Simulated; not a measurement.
Reactions of C4H7N, SMILES `CC1=NC1C`.

Calculated with an electronic-structure code (gas phase, PBE0-D4/def2-TZVP geometries, no zero-point term in ΔE). CCSD(T)/CBS is the MP2 limit (def2-TZVPP, def2-QZVPP) plus CCSD(T) − MP2 in def2-TZVPP, frozen cores. This one scheme is used for every species, atoms too. DFT in def2-TZVPP. B3LYP here is the variant with VWN-RPA as its local correlation; programs differ in this. Open shells (•) are unrestricted, without spin–orbit coupling. Spin–orbit coupling would lower the free atoms: a little for C. Elements past krypton have def2 core potentials. Bonds to Se, Sn are less sure, by a few kJ/mol each and by 10 to 20 or more in all where they break to atoms, as the def2 sets lack core-valence functions. Scalar relativity is left out up to krypton. One conformer a species, not always the lowest.

```tsv
reaction	ωB97X-V (kcal/mol)	B3LYP-D4 (kcal/mol)	MP2/CBS(def2) (kcal/mol)
`CC1=NC1C` → 4 C• + 7 H• + N•	1172.5	1172.0	1186.9
`CC1=NC1C` + `[SnH4]` → `CC1=N[CH]1[SnH3]` + CH₄	-0.9	-2.5	-5.1
`CC1=NC1C` → `CCC1=NC1`	3.3	3.5	3.5
`CC1=NC1C` + `N[SiH](N)O` → `CO[SiH](N)N` + `CC1C=N1`	20.8	20.9	23.6
`CC1=NC1C` → `CC#CNC`	11.0	6.0	8.4
`CC1=NC1C` + `CC(=O)[SeH]` → `C[Se]C(C)=O` + `CC1=NC1`	3.6	3.2	2.9
`CC1=NC1C` → `C#CCCN`	8.1	4.7	3.1
`CC1=NC1C` → `CC1(C)C=N1`	5.3	6.0	4.4
`CC1=NC1C` + NH₃ → `CC1N=C1N` + CH₄	-3.1	-4.0	-1.1
```

Give the CCSD(T)/CBS values in the same order. (Best estimate.)

The program gave: 1166.0, -3.7, 3.2, 21.8, 8.5, 3.2, 3.0, 4.4, -0.6 kcal/mol.

Largest T1 diagnostic: 0.014, for `CC(=O)[SeH]`.

Wall-clock times of runs on species here (4 to 13 atoms): PBE0-D4/def2-TZVPP single point (16 runs), 0.25 to 15 s each on 2 to 4 threads, plus one NVIDIA H100 GPU for one of the runs; PBE0-D4/def2-TZVP vibrational analysis (10 runs), 1.7 s to 2.7 min each on 2 to 4 threads. They ran on various AMD EPYC, Arm Neoverse and Intel Xeon processors (where recorded). Some hosts and some GPUs were shared with other jobs. The program was a development build.
